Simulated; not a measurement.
Here is a job for the program.
Input:
```yaml
crystal:
  periodic: [false, false, false]
  atoms:
    - {symbol: Te, position_ang: [-0.00025533, 0.04223806, 0.00196862]}
    - {symbol: H, position_ang: [-1.17931590, -1.10419009, -0.07625629]}
    - {symbol: H, position_ang: [1.19259301, -1.09218903, -0.02611171]}
basis:
  gaussian:
    orbitals: STO-3G
hamiltonian:
  xc: hf
total_charge: 1
magnetization: {spin_polarized: true, initial_magnetization: 1}
```

Problem. Give the <S^2> at the level HF/STO-3G.

Solution. 0.761

Problem. What is the computed number of basis functions (HF/STO-3G)?

Solution. 29

Problem. What total energy does HF/STO-3G give?

Solution. -6548.0321 Eh
